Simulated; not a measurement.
Results of a calculation; reference values are marked as such.
Q: Species: the francium ion Fr+. Configuration: [Rn]. Level of theory: Dirac Kohn-Sham, LDA (Slater exchange, Perdew-Wang correlation), spin-unpolarised, spherical densities, finite nucleus; Fermi nuclear charge, rms radius 5.6951 fm (a radial shooting solver on a logarithmic mesh with Libxc functionals). Some entries of the table are withheld. Estimate them.

orbital,occ.,eigenvalue (eV),<r^2> (bohr^2),<1/r> (bohr^-1)
1s1/2,2,-101029.7,0.0003062,111.2
2s1/2,2,-18471.37,0.004551,27.80
2p1/2,2,-17796.09,0.003167,27.78
2p3/2,4,-14890.38,0.004339,21.36
3s1/2,2,-4559.187,0.02944,10.16
3p1/2,2,-4249.144,(1),10.08
3p3/2,4,-3589.964,(2),8.394
3d3/2,4,(3),0.02478,8.299
3d5/2,6,(4),0.02646,7.939
4s1/2,2,-1105.829,0.1387,4.344
4p1/2,2,-968.1483,0.1393,4.238
4p3/2,4,-801.1316,0.1687,3.652
4d3/2,4,(5),0.1712,3.466
4d5/2,6,(6),0.1809,3.340
4f5/2,6,-252.9584,0.1840,(7)
4f7/2,8,-245.3339,0.1892,(8)
5s1/2,2,-226.0027,0.6301,1.877
5p1/2,2,-175.2050,0.6994,(9)
5p3/2,4,-139.1507,0.8550,(10)
5d3/2,4,-65.6756,1.181,(11)
5d5/2,6,-60.6823,1.260,(12)
6s1/2,2,-33.7857,3.479,0.7448
6p1/2,2,-21.0446,4.707,0.6363
6p3/2,4,-16.3567,6.106,0.5500

A: 
(1) 3p1/2 <r^2> (bohr^2): 0.02657
(2) 3p3/2 <r^2> (bohr^2): 0.03279
(3) 3d3/2 eigenvalue (eV): -3082.201
(4) 3d5/2 eigenvalue (eV): -2944.700
(5) 4d3/2 eigenvalue (eV): -577.1675
(6) 4d5/2 eigenvalue (eV): -546.0800
(7) 4f5/2 <1/r> (bohr^-1): 3.044
(8) 4f7/2 <1/r> (bohr^-1): 2.996
(9) 5p1/2 <1/r> (bohr^-1): 1.763
(10) 5p3/2 <1/r> (bohr^-1): 1.547
(11) 5d3/2 <1/r> (bohr^-1): 1.301
(12) 5d5/2 <1/r> (bohr^-1): 1.254

Timing: the run behind this took 0.17 s (wall time) on one thread (processor not recorded).
